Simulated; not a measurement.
Results of a calculation; reference values are marked as such.
Kinetic energies: the exact non-interacting value of the Kohn-Sham orbitals and orbital-free approximations, as 100 (|E| - |E exact|)/|E exact|, negative where the magnitude is too small. Species: B4+ 1s1; Bk4+ [Rn] 5f7; Li [He] 2s1; Bh [Rn] 5f14 6d5 7s2; Br2+ [Ar] 3d10 4s2 4p3. Code: a radial shooting solver on a logarithmic mesh with Libxc functionals. Model: non-relativistic Kohn-Sham, r2SCAN, spin-polarised, spherical densities, point nucleus; meta-GGA in the generalised Kohn-Sham scheme. Every spin shell is full or empty, so the densities are truly spherical. Functionals are evaluated on that one density, not self-consistently.

functional           B4+     Bk4+       Li       Bh     Br2+
exact (hartree)  12.5002  29096.6  7.43996  36733.7  2571.49
Thomas-Fermi       -8.29    -4.32   -10.08    -4.18    -5.93
von Weizsacker     0.00   -66.80    -2.62   -67.90   -53.13
TF + vW           +91.71   +28.88   +87.30   +27.91   +40.94
TF + vW/9          +2.83    -0.63    +0.74    -0.62    -0.72
TF + vW/5         +11.71    +2.32    +9.39    +2.24    +3.44
LC94               +2.31    +0.05    +0.50    +0.05    +0.04
APBEK              +2.16    +0.07    +0.44    +0.06    +0.11
revAPBEK           +3.05    +0.19    +1.31    +0.18    +0.33
Perdew 92          +2.85    -0.62    +0.76    -0.61    -0.71
Thakkar            +2.51    -0.81    +0.76    -0.84    -0.47
Pearson            -2.26    -0.76    -3.92    -0.74    -1.08
LKT               +62.70   +14.83   +57.95   +14.29   +22.09
PG1               +55.39   +11.55   +50.46   +11.11   +17.47
DePristo-Kress     +3.01    -0.18    -0.06    -0.19    -0.07
Ernzerhof          +6.77    -0.44    +3.59    -0.44    -0.37

Run times: 5 timed runs behind this needed 0.09 to 0.51 s of wall time each (median 0.27 s), on one thread (processor not recorded).
